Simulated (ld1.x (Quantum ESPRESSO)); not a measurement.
# antimony: ultrasoft pseudisation with LDA (PZ), fully relativistic reference atom.

ld1.x (Quantum ESPRESSO) 7.5 input, shortened:

```
&input
   title='Sb', zed=51., rel=2, dft='PZ', iswitch=3,
   config='[Kr] 4d10 5s2 5p3 5d-2', rel_dist='average'
 /
 &inputp
   pseudotype=3, tm=.true., lloc=-1, rcloc=2.30,
   nlcc=.true., new_core_ps=.true., rcore=1.15,
   which_augfun='PSQ', rmatch_augfun=1.05
 /
5
5S  1  0   2.00   0.00  1.40  1.75  0.0
5S  1  0   0.00   2.50  1.40  1.75  0.0
5P  2  1   3.00   0.00  1.95  2.55  0.0
5P  2  1   0.00   2.90  1.95  2.55  0.0
5D  3  2  -2.00  -0.20  1.65  1.95  0.0
 &test
   configts(1)='5s2 5p3'
 /
```

Open shells are filled in proportion to 2j + 1 (rel_dist='average').

All-electron outer shells of the reference configuration (LDA (PZ), scalar-relativistic, ld1.x):

```csv
shell,level (eV),outermost node (bohr),outermost maximum (bohr)
4p,-101.60,0.39,0.76
4d,-33.55,0.38,0.84
5s,-13.09,0.95,1.88
5p,-5.00,1.04,2.32
```

Task: Does the generator finish with these settings?

Result: No. ld1.x (Quantum ESPRESSO) 7.5 stopped with "chargeps: negative rho": the spherical valence density built from the smooth waves and the augmentation charge turned negative at some radius.

Time and hardware: the calculation behind this lasted 0.15 s of wall time on one thread (processor not recorded).
